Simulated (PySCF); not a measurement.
Compound: C4H6Se.
SMILES with atom numbers: `[CH2:1]=[C:2]([CH3:3])[CH:4]=[Se:5]` (hydrogens: H6, H7 on C1; H8, H9, H10 on C3; H11 on C4)

Computed, not measured: PySCF, PBE0-D3(BJ)/def2-SVP geometry optimisation, gas phase.

**Question.** Give the optimised bond lengths and angles.

**Answer.** 
| bond | length (Å) | order |
| --- | --- | --- |
| C1=C2 | 1.352 | double |
| C2–C3 | 1.497 | single |
| C2–C4 | 1.453 | single |
| C4=Se5 | 1.764 | double |
| C1–H6 | 1.093 | single |
| C1–H7 | 1.094 | single |
| C3–H8, C3–H9, C3–H10 | 1.100 | single |
| C4–H11 | 1.099 | single |

Bonds in one row agree within 0.01 Å and their mean is given. Orders are formal, as drawn. A selection of angles:
| angle | degrees |
| --- | --- |
| C2–C1–H6 | 121.7 |
| C2–C1–H7 | 121.0 |
| H6–C1–H7 | 117.3 |
| C1–C2–C3 | 122.6 |
| C1–C2–C4 | 117.5 |
| C3–C2–C4 | 119.9 |
| C2–C3–H8 | 110.5 |
| H8–C3–H9 | 106.0 |
| H8–C3–H10 | 109.1 |
| C2–C4–Se5 | 126.5 |
| C2–C4–H11 | 114.8 |
| Se5–C4–H11 | 118.7 |

Torsions: C1–C2–C4–Se5 180° (antiperiplanar).

Of the pairs four or more bonds apart, H7···H11 is among the closest relative to their van der Waals radii: 2.27 Å, 95 % of the sum of Bondi's values. The 5 heavy atoms lie in one plane (0.000 Å rms). The 3 C–C bonds span 1.352 Å (C1=C2, drawn double) to 1.497 Å (C2–C3, drawn single), a spread of 0.145 Å.

Point group: Cs (tolerance 0.08 Å). No frequency check. One conformer, not necessarily the lowest.

Hardware: an AMD EPYC 7B13 with one thread (shared host). Cost: 34 s of wall time, 0.52 GiB resident at most. These figures are those of the optimisation.
